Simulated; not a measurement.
Reactions of `C[SiH2]C(=N)Cl`.

Gas-phase electronic energies from the program, PBE0-D4/def2-TZVP geometries. CCSD(T)/CBS is the MP2 limit (def2-TZVPP, def2-QZVPP) plus CCSD(T) − MP2 in def2-TZVPP, frozen cores. This one scheme is used for every species, atoms too. For atomizations the MP2-based limit and the directly extrapolated one differ by several kJ/mol either way, and by 10 to 25 for some Ge, Se and Sn compounds, so smaller differences from it don't rank the levels. DFT in def2-TZVPP. Open shells (•) are unrestricted, without spin–orbit coupling. Spin–orbit coupling would lower the free atoms: a little for C, Cl, Si. Bonds to Ga, Se are less sure, by a few kJ/mol each and by 10 to 20 or more in all where they break to atoms, as the def2 sets lack core-valence functions. Scalar relativity is left out up to krypton. Each species was taken in one conformer, which may not be the lowest.

```json
{"reaction": "`C[SiH2]C(=N)Cl` → 2 C• + Cl• + 6 H• + N• + Si•", "B2PLYP (kcal/mol)": "931.3", "ωB97M-V (kcal/mol)": "945.9", "CCSD/CBS(def2) (kcal/mol)": "924.2", "CCSD(T)/CBS(def2) (kcal/mol)": "940.6"}
{"reaction": "`C[SiH2]C(=N)Cl` → `N=C([SiH3])CCl`", "B2PLYP (kcal/mol)": "18.0", "ωB97M-V (kcal/mol)": "17.7", "CCSD/CBS(def2) (kcal/mol)": "16.5", "CCSD(T)/CBS(def2) (kcal/mol)": "17.0"}
{"reaction": "`C[SiH2]C(=N)Cl` → `[CH2]` (triplet) + `N=C([SiH3])Cl`", "B2PLYP (kcal/mol)": "113.3", "ωB97M-V (kcal/mol)": "116.8", "CCSD/CBS(def2) (kcal/mol)": "113.1", "CCSD(T)/CBS(def2) (kcal/mol)": "115.9"}
{"reaction": "`C[SiH2]C(=N)Cl` → `C/C(Cl)=N\\[SiH3]`", "B2PLYP (kcal/mol)": "-4.1", "ωB97M-V (kcal/mol)": "-3.2", "CCSD/CBS(def2) (kcal/mol)": "-3.4", "CCSD(T)/CBS(def2) (kcal/mol)": "-2.9"}
{"reaction": "`C[SiH2]C(=N)Cl` + `C=C=N` → `C=C=NC(=N)Cl` + `C[SiH3]`", "B2PLYP (kcal/mol)": "9.9", "ωB97M-V (kcal/mol)": "11.0", "CCSD/CBS(def2) (kcal/mol)": "11.7", "CCSD(T)/CBS(def2) (kcal/mol)": "11.7"}
{"reaction": "`C[SiH2]C(=N)Cl` + `[CH3][AlH2]` → `[CH3][AlH][C](=N)Cl` + `C[SiH3]`", "B2PLYP (kcal/mol)": "-1.0", "ωB97M-V (kcal/mol)": "-0.9", "CCSD/CBS(def2) (kcal/mol)": "-0.9", "CCSD(T)/CBS(def2) (kcal/mol)": "-0.8"}
{"reaction": "`C[SiH2]C(=N)Cl` + `C[SeH]` → `C[SiH2][Se]C` + `N=CCl`", "B2PLYP (kcal/mol)": "-11.2", "ωB97M-V (kcal/mol)": "-11.7", "CCSD/CBS(def2) (kcal/mol)": "-12.6", "CCSD(T)/CBS(def2) (kcal/mol)": "-12.2"}
{"reaction": "`C[SiH2]C(=N)Cl` + `S[SiH2][GaH2]` → `C[SiH2]S[SiH2][GaH2]` + `N=CCl`", "B2PLYP (kcal/mol)": "-11.7", "ωB97M-V (kcal/mol)": "-13.9", "CCSD/CBS(def2) (kcal/mol)": "-14.0", "CCSD(T)/CBS(def2) (kcal/mol)": "-14.3"}
{"reaction": "`C[SiH2]C(=N)Cl` + H₂ → `N=C([SiH3])Cl` + CH₄", "B2PLYP (kcal/mol)": "-6.1", "ωB97M-V (kcal/mol)": "-4.3", "CCSD/CBS(def2) (kcal/mol)": "-5.3", "CCSD(T)/CBS(def2) (kcal/mol)": "-4.4"}
{"reaction": "`C[SiH2]C(=N)Cl` → `C=C[SiH](N)Cl`", "B2PLYP (kcal/mol)": "-47.9", "ωB97M-V (kcal/mol)": "-49.1", "CCSD/CBS(def2) (kcal/mol)": "-51.7", "CCSD(T)/CBS(def2) (kcal/mol)": "-50.2"}
```

Largest T1 diagnostic: 0.015, for `C=C=N`.

Wall times of runs on species here (2 to 14 atoms): PBE0-D4/def2-TZVPP single point (18 runs), 0.05 to 8.6 s each on 2 to 4 threads, plus one NVIDIA H100 GPU for one of the runs; B97M-V/def2-TZVPP single point (17 runs), 0.15 to 17 s each on 2 to 4 threads, plus one NVIDIA H100 GPU for one of the runs; wB97M-V/def2-TZVPP single point (18 runs), 0.15 to 22 s each on 2 to 4 threads, plus one NVIDIA H100 GPU for one of the runs; PBE0-D4/def2-TZVP relaxation (18 runs), 0.15 to 91 s each on 2 to 4 threads, plus one NVIDIA H100 GPU for one of the runs; CCSD(T)/def2-TZVPP single point (18 runs), 0.1 s to 2.6 min each on 2 to 4 threads, plus one NVIDIA H100 GPU for one of the runs; PBE0-D4/def2-TZVP vibrational analysis (17 runs), 0.15 s to 4.1 min each on 2 to 4 threads, plus one NVIDIA H100 GPU for one of the runs. They ran on various AMD EPYC, Arm Neoverse and Intel Xeon processors (where recorded). Some hosts and some GPUs were shared, and the program was a development build.
